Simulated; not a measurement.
A set of 12 reactions (group exchange), with CCSD(T)/CBS values in kJ/mol:

```json
{"reaction": "`C[SiH2][SiH](F)[SiH3]` + CH₄ → `C[SiH2][SiH](C)F` + SiH₄", "ΔE": "-2.6"}
{"reaction": "`C[CH](Cl)[ZnH]` + `BC` → `CBC(C)Cl` + `[ZnH2]`", "ΔE": "-34.6"}
{"reaction": "`F[SiH2]OC[SeH]` + CH₃NH₂ → `NC[SeH]` + `CO[SiH2]F`", "ΔE": "5.0"}
{"reaction": "`[BH2][SnH]([OH])[F]` + `CCl` → `[OH][SnH]([F])[CH2]Cl` + BH₃", "ΔE": "17.3"}
{"reaction": "`C[O][InH2]` + `C[SiH3]` → `[SiH3][CH2][InH2]` + CH₃OH", "ΔE": "46.5"}
{"reaction": "`C=C(F)[SiH2][SeH]` + `C1C[SiH2]1` → `[SeH]C1C[SiH2]1` + `C=C(F)[SiH3]`", "ΔE": "103.5"}
{"reaction": "`C=C(F)[SiH](O)F` + `CN[SiH2]F` → `O[SiH](F)N[SiH2]F` + `C=C(C)F`", "ΔE": "-146.5"}
{"reaction": "`[CH3][SnH2]/[CH]=C\\F` + `C[SiH3]` → `[CH3][SnH2][CH2][SiH3]` + `C=CF`", "ΔE": "2.3"}
{"reaction": "`C=C(F)[SiH2][SeH]` + `C#CBF` → `C#CB[SiH2][SeH]` + `C=C(F)F`", "ΔE": "204.9"}
{"reaction": "`[CH3][GeH]([F])[SiH3]` + `C=C=CCF` → `[CH3][GeH]([F])[CH2]F` + `C=C=C[SiH3]`", "ΔE": "-0.5"}
{"reaction": "`[CH3][In]([OH])[Cl]` + CH₄ → `[CH3][In]([CH3])[OH]` + HCl", "ΔE": "144.1"}
{"reaction": "`C=[N][GaH2]` + `[SiH3][GeH3]` → `[SiH3][GeH2][GaH2]` + `C=N`", "ΔE": "-15.5"}
```

Computed with an electronic-structure code on PBE0-D4/def2-TZVP structures; ΔE is electronic, products minus reactants. CBS: MP2 limit from def2 TZ/QZ plus the TZ coupled-cluster correction, frozen cores. This one scheme is used for every species. Functionals use def2-TZVPP. B3LYP here is the variant with VWN-RPA as its local correlation; programs differ in this. Elements past krypton have def2 core potentials. For Ga, Ge, In, Se, Sn outer-core shells are correlated without core-valence functions, which leaves a few kJ/mol of doubt a bond. Scalar relativity is left out up to krypton. Each species was taken in one conformer, which may not be the lowest. Close contacts that the SMILES don't draw, and that count in the energies: Cl···B 2.30 Å in `CBC(C)Cl`; Se···B 2.28 Å in `C#CB[SiH2][SeH]`.

Give the mean, mean absolute and largest difference (level minus CCSD(T)/CBS, kJ/mol) for: PBE-D4, PBE0-D4, ωB97X-V, ωB97M-V, B2PLYP, PBE, r2SCAN, B3LYP, HF/def2-TZVPP, SCS-MP2/def2-TZVPP, CCSD/def2-TZVPP, HF/def2-QZVPP, SCS-MP2/def2-QZVPP, MP2/CBS(def2). (Best estimate.)

Computed: 
```
             level  mean  mean absolute  largest
            PBE-D4  -0.1            9.1    -43.4
           PBE0-D4  -0.8            7.5    -32.6
           ωB97X-V   1.3            3.4     -7.9
           ωB97M-V  -0.7            2.9     -7.4
            B2PLYP   2.6            3.5      7.9
               PBE   1.2            9.0    -40.5
            r2SCAN   1.5            6.6    -24.2
             B3LYP   4.7            5.1     10.6
     HF/def2-TZVPP   7.8           11.4     49.8
SCS-MP2/def2-TZVPP  -0.8            3.1     -7.5
   CCSD/def2-TZVPP  -0.5            2.3      4.4
     HF/def2-QZVPP   8.0           11.9     51.6
SCS-MP2/def2-QZVPP   0.2            3.6      8.2
     MP2/CBS(def2)  -1.5            2.6     -6.4
```

The largest T1 diagnostic in the set is 0.017, for `C[O][InH2]` (customary mark 0.02).

CCSD(T)/CBS is a level of theory with its own doubt, and the functionals carry their triple-zeta basis error, so these figures describe this set and don't rank the functionals.

Wall times of runs on species here (2 to 14 atoms): PBE-D4/def2-TZVPP single point (45 runs), 0.25 to 5.5 s each on 2 to 4 threads, plus one NVIDIA H100 GPU for 3 of the runs; wB97X-V/def2-TZVPP single point (45 runs), 0.6 to 28 s each on 2 to 4 threads, plus one NVIDIA H100 GPU for 3 of the runs; wB97M-V/def2-TZVPP single point (45 runs), 0.8 to 29 s each on 2 to 4 threads, plus one NVIDIA H100 GPU for 3 of the runs; CCSD(T)/def2-QZVPP single point (8 runs), 0.95 to 87 s each on 2 threads, plus one NVIDIA H100 GPU for one of the runs; PBE0-D4/def2-TZVP relaxation (45 runs), 0.65 s to 2.6 min each on 2 to 4 threads, plus one NVIDIA H100 GPU for 4 of the runs; PBE0-D4/def2-TZVP vibrational analysis (36 runs), 1.5 s to 3.3 min each on 2 to 4 threads, plus one NVIDIA H100 GPU for one of the runs. They ran on various AMD EPYC, Arm Neoverse and Intel Xeon processors (where recorded). Some hosts and some GPUs were shared, so the times are rough. The program was a development build.
